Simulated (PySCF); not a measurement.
## Calculated NMR data

PySCF calculation with shielding tensors at PBE0/pcSseg-1 (GIAO) and geometry: GFN2-xTB; relativity neglected, a single conformation, no solvent, one averaged value for each set of equivalent atoms.

δ = σ(ref) − σ, references computed at the same level: ¹H and ¹³C vs TMS. Splittings of carbon signals by F and P are missing where no couplings were computed. Where no couplings were computed, multiplicities follow the n + 1 count of equivalent neighbours, and m marks all less simple cases (inequivalent or close neighbours, rings, F or P nearby). Shifts are as computed. Against solution values, carbons near 30 ppm lie about +3 ppm off and those near 130 ppm about +5 ppm. Of 1211 compounds with measured shifts, 218 miss one by over three times the rms of a fit or turn the order of signals round; such compounds aren't used in these exercises.

**1.** `Cc1cnn(C)c1C`, C6H10N2. ¹H NMR (500 MHz, computed): δ 7.17 (s, 1H), 3.84 (s, 3H), 2.29 (s, 3H), 2.18 (s, 3H). ¹³C{¹H} NMR (computed): δ 141.1 (CH), 137.8 (C), 119.1 (C), 38.0 (CH3), 11.4 (CH3), 11.2 (CH3).

**2.** SMILES C(=C)(C)COC(F)F, C5H8F2O. ¹H NMR (500 MHz, computed): δ 6.36 (m, 1H), 5.54 (br s, 1H), 5.38 (br s, 1H), 4.40 (s, 2H), 2.06 (s, 3H). ¹³C{¹H} NMR (computed): δ 148.8, 125.4, 123.1, 74.7, 22.4.

**3.** `[SiH3]/N=C/OC(C)=O`, C3H7NO2Si. ¹H NMR (500 MHz, computed): δ 7.77 (s, 1H), 4.95 (s, 3H), 2.10 (s, 3H). ¹³C{¹H} NMR (computed): δ 170.2, 151.2, 25.0.

Run times: 3 timed runs behind this (PBE0/pcSseg-1 NMR shielding; inputs of 14 to 18 atoms) needed 29 to 52 s of wall time each, on one thread of Arm Neoverse V2 (where recorded). Some hosts were shared, so the times are rough.
